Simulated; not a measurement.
`[CH3][Zr]([OH])([Cl])[Cl]` + NH₃ → `[NH2][Zr]([OH])([Cl])[Cl]` + CH₄  (ligand exchange at a Zr–C bond)

Program: an electronic-structure code. Geometries: PBE0-D4/def2-TZVP. ΔE: electronic, gas phase. CCSD(T)/CBS is the MP2 limit (def2-TZVPP, def2-QZVPP) plus CCSD(T) − MP2 in def2-TZVPP, frozen cores. This one scheme is used for every species. DFT in def2-TZVPP. Elements past krypton have def2 core potentials. For Zr outer-core shells are correlated without core-valence functions, which leaves a few kJ/mol of doubt a bond. One conformer a species, not always the lowest.

| level | ΔE (kJ/mol) |
| --- | --- |
| PBE-D4 | -113.9 |
| r2SCAN-D4 | -116.4 |
| ωB97M-V | -114.7 |
| PBE | -114.0 |

**Question.** What does CCSD(T)/CBS give? (An estimate is asked.)

**Answer.** Computed: -112.3 kJ/mol. The listed levels differ from it by -1.6, -4.1, -2.4, -1.7 kJ/mol.

**Question.** What do rigid-rotor, harmonic-oscillator terms from PBE0-D4/def2-TZVP frequencies (298.15 K, 1 bar) make of the CCSD(T)/CBS value? (Estimate.)

**Answer.** Computed: ΔZPE = +1.7 kJ/mol, ΔH = -111.5 kJ/mol, ΔS = -16 J/(mol·K), ΔG = -106.7 kJ/mol.

Largest T1 diagnostic among the species: 0.016.

Leaving LDA and LC-ωPBE aside and taking each functional with its dispersion term where it has one, the values, not all of them listed here, spread over 7.3 kJ/mol, from CAM-B3LYP-D4 to HSE06-D4. At CCSD(T), def2-SVP lies −17.1 kJ/mol from the extrapolated value and def2-TZVPP −2.3 kJ/mol. In def2-TZVPP, CCSD(T) changes the Hartree–Fock value by +5.7 kJ/mol (the triples alone add −0.5 kJ/mol) and MP2 changes it by +3.3 kJ/mol.

CCSD(T)/CBS has its own doubt, a few kJ/mol and more with outer-core shells, so smaller differences from it don't rank the levels.

Wall times of runs on species here (4 to 9 atoms): PBE0-D4/def2-TZVPP single point (4 runs), 0.25 to 6.5 s each on 2 to 4 threads; B3LYP-D4/def2-TZVPP single point (4 runs), 0.4 to 9.5 s each on 2 to 4 threads; CCSD(T)/def2-QZVPP single point (2 runs), 4.8 to 10 s each on 2 threads; PBE0-D4/def2-TZVP vibrational analysis (4 runs), 1.7 s to 1.7 min each on 2 to 4 threads, plus one NVIDIA H100 GPU for one of the runs. They ran on AMD EPYC 7R13 or Intel Xeon Platinum 8581C (where recorded). Some hosts and some GPUs were shared, and the program was a development build.
